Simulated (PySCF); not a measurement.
# Spin–spin coupling constants

Geometry (Å), atoms numbered from 1 in this order:
```xyz
15

C     1.920    0.362    0.291
C     0.574    0.175   -0.371
Ge   -1.090    1.187    0.059
C    -1.657   -0.681   -0.294
C    -0.209   -1.105   -0.026
F    -0.077   -1.340    1.335
H     2.641   -0.408   -0.035
H     2.351    1.345    0.047
H     1.833    0.290    1.384
H     0.660    0.223   -1.471
H    -1.236    1.655    1.516
H    -1.554    2.299   -0.904
H    -1.931   -0.814   -1.351
H    -2.392   -1.192    0.343
H     0.134   -2.023   -0.538
```

Indirect spin–spin couplings were computed at B3LYP/pcJ-1 (pcSseg-1 on Ge) (spin–dipole term only in couplings to heteroatoms) (PySCF 2.14) on a PBE0-D3(BJ)/def2-SVP structure, for the isolated molecule, without vibrational or relativistic corrections. Couplings are averaged over pairs made equivalent by symmetry, fast rotation or ring inversion, so a value needn't be that of the named pair in this geometry, while other rotamers aren't included; one pair stands for each set, and the list holds a selection of those of at least 0.8 Hz over up to four bonds. One-bond C–F couplings come out tens of Hz too large with common functionals.

Isotopes: 13C, 19F, 1H.

| pair | bonds | J (Hz) |
| --- | --- | --- |
| C1, C2 | 1 | ? |
| C1, H7 | 1 | 133.7 |
| C2, C5 | 1 | 34.0 |
| C2, H10 | 1 | 133.5 |
| C4, C5 | 1 | 34.8 |
| C4, H13 | 1 | 137.5 |
| C4, H14 | 1 | 151.3 |
| C5, F6 | 1 | -225.7 |
| C5, H15 | 1 | 163.5 |
| C2, C4 | 2 | ? |
| C2, H7 | 2 | ? |
| C2, H12 | 2 | ? |
| C4, F6 | 2 | 24.9 |
| C4, H12 | 2 | 4.5 |
| C4, H15 | 2 | 2.4 |
| C5, H14 | 2 | ? |
| F6, H15 | 2 | 65.0 |
| H7, H8 | 2 | ? |
| H11, H12 | 2 | 25.1 |
| C1, C4 | 3 | 5.8 |
| C5, H7 | 3 | 5.5 |
| F6, H10 | 3 | ? |
| F6, H14 | 3 | 22.8 |
| H7, H10 | 3 | ? |
| H10, H11 | 3 | 3.6 |
| F6, H11 | 4 | 1.5 |

Problem. Estimate the withheld couplings, with signs.

Solution. 
- 1J(C1,C2) = 39.0 Hz (bond length 1.511 Å)
- 2J(C2,C4) = 4.6 Hz (angle at Ge3 74°)
- 2J(C2,H7) = -4.0 Hz
- 2J(C2,H12) = 4.7 Hz (angle at Ge3 119°)
- 2J(C5,H14) = -5.0 Hz (angle at C4 114°)
- 2J(H7,H8) = -14.1 Hz
- 3J(F6,H10) = 33.2 Hz (dihedral angle 167°)
- 3J(H7,H10) = 8.8 Hz (mean over equivalent pairs that range from 4.3 to 16.8 Hz in this conformer)

Relativistic effects of the heavier atoms present are left out.

Run time: the PySCF run behind this (15 atoms in its input) needed 60 s of wall time on one thread of Arm Neoverse V2, with a peak memory of 1.1 GiB. The host was shared with other jobs.
